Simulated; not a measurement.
Reactions of C2H8BGaO (`[CH3][GaH][BH]CO`).

Computed with an electronic-structure code on PBE0-D4/def2-TZVP structures; ΔE is electronic, products minus reactants. CCSD(T)/CBS adds triple-zeta CCSD(T) − MP2 to the extrapolated MP2 energy (def2 sets, frozen cores). This one scheme is used for every species. DFT in def2-TZVPP. For Ga, Se outer-core shells are correlated without core-valence functions, which leaves a few kJ/mol of doubt a bond. Scalar relativity is left out up to krypton. Each species was taken in one conformer, which may not be the lowest. Close contacts that the SMILES don't draw, and that count in the energies: O···Ga 2.46 Å in `[CH3][GaH][BH]CO`; B···O 1.69 Å in `OCBBCl`; O···B 1.68 Å in `BCO`.

```json
{"reaction": "`[CH3][GaH][BH]CO` + CH₄ → `CBCO` + `[CH3][GaH2]`", "r2SCAN-D4 (kJ/mol)": "3", "CCSD/CBS(def2) (kJ/mol)": "3", "CCSD(T)/CBS(def2) (kJ/mol)": "6"}
{"reaction": "`[CH3][GaH][BH]CO` + `BCl` → `OCBBCl` + `[CH3][GaH2]`", "r2SCAN-D4 (kJ/mol)": "8", "CCSD/CBS(def2) (kJ/mol)": "23", "CCSD(T)/CBS(def2) (kJ/mol)": "19"}
{"reaction": "`[CH3][GaH][BH]CO` + `N[SiH2]F` → `OCN[SiH2]F` + `[BH2][GaH][CH3]`", "r2SCAN-D4 (kJ/mol)": "64", "CCSD/CBS(def2) (kJ/mol)": "60", "CCSD(T)/CBS(def2) (kJ/mol)": "61"}
{"reaction": "`[CH3][GaH][BH]CO` + `O=CO[SiH3]` → `OCBO[SiH3]` + `[CH3][GaH][CH]=O`", "r2SCAN-D4 (kJ/mol)": "-71", "CCSD/CBS(def2) (kJ/mol)": "-88", "CCSD(T)/CBS(def2) (kJ/mol)": "-84"}
{"reaction": "`[CH3][GaH][BH]CO` + `N=[C](F)[AlH2]` → `[CH3][GaH][C](=N)F` + `OC[BH][AlH2]`", "r2SCAN-D4 (kJ/mol)": "34", "CCSD/CBS(def2) (kJ/mol)": "34", "CCSD(T)/CBS(def2) (kJ/mol)": "35"}
{"reaction": "`[CH3][GaH][BH]CO` + H₂S → `[CH3][GaH][SH]` + `BCO`", "r2SCAN-D4 (kJ/mol)": "-110", "CCSD/CBS(def2) (kJ/mol)": "-100", "CCSD(T)/CBS(def2) (kJ/mol)": "-104"}
{"reaction": "`[CH3][GaH][BH]CO` + `C[SeH]` → `C[Se]CO` + `[BH2][GaH][CH3]`", "r2SCAN-D4 (kJ/mol)": "45", "CCSD/CBS(def2) (kJ/mol)": "44", "CCSD(T)/CBS(def2) (kJ/mol)": "43"}
```

Largest T1 diagnostic: 0.016, for `O=CO[SiH3]`.

Wall-clock times of runs on species here (3 to 13 atoms): PBE0-D4/def2-TZVPP single point (20 runs), 0.25 to 5.5 s each on 2 to 4 threads, plus one NVIDIA H100 GPU for one of the runs; PBE0-D4/def2-TZVP vibrational analysis (16 runs), 1.7 s to 4.8 min each on 2 to 4 threads, plus one NVIDIA H100 GPU for one of the runs. They ran on various AMD EPYC, Arm Neoverse and Intel Xeon processors (where recorded). Some hosts and some GPUs were shared, so the times are rough. The program was a development build.
